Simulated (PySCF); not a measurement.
propa-1,2-dienylcyclopropane (C6H8), SMILES C(=C)=CC1CC1. Heavy atoms are numbered as in [CH2:1]=[C:2]=[CH:3][CH:4]1[CH2:5][CH2:6]1. Hydrogens are named by the atom that carries them.

Geometry optimised at PBE0-D3(BJ)/def2-SVP. One conformer was computed; it need not be the lowest.

The numbers are results of PBE/def2-TZVP run with PySCF, not measurements.

ESP charges are fitted to the potential on shells at 1.4 to 2.0 van der Waals radii. Atomic charges (e), one atom of each kind:

| atom | meta-Löwdin | Löwdin | IAO | ESP fit | Mulliken |
|---|---|---|---|---|---|
| C1 (CH2) | -0.31 | -0.22 | -0.37 | -0.63 | -0.30 |
| C2 | 0.01 | -0.09 | 0.02 | 0.26 | 0.01 |
| C3 (CH) | -0.16 | -0.16 | -0.19 | ___ | -0.23 |
| C4 (CH) | -0.08 | -0.21 | -0.12 | ___ | 0.05 |
| C5 (CH2) | -0.24 | -0.22 | -0.30 | ___ | -0.23 |
| H on C1 | 0.14 | 0.14 | 0.17 | 0.23 | 0.13 |
| H on C3 | 0.13 | 0.16 | 0.16 | ___ | 0.11 |
| H on C4 | 0.12 | 0.16 | 0.16 | 0.09 | 0.10 |
| H on C5 | 0.13 | 0.13 | 0.15 | 0.14 | 0.11 |

Complete the blanks. (An estimate is asked for; the answer gives what the named calculation found.)


- C3 (CH), ESP fit: -0.55
- C4 (CH), ESP fit: 0.21
- C5 (CH2), ESP fit: -0.34
- H on C3, ESP fit: 0.25

Give the Mayer and Wiberg (Löwdin basis) orders of the bonds. (The exact figures need the calculation; the answer reports its results.)


| bond | Mayer | Wiberg |
|---|---|---|
| C1–C2 | 1.96 | 2.19 |
| C2–C3 | 1.97 | 2.00 |
| C3–C4 | 0.99 | 1.21 |
| C4–C5 | 0.92 | 1.20 |
| C4–C6 | 0.92 | 1.20 |
| C5–C6 | 1.00 | 1.30 |
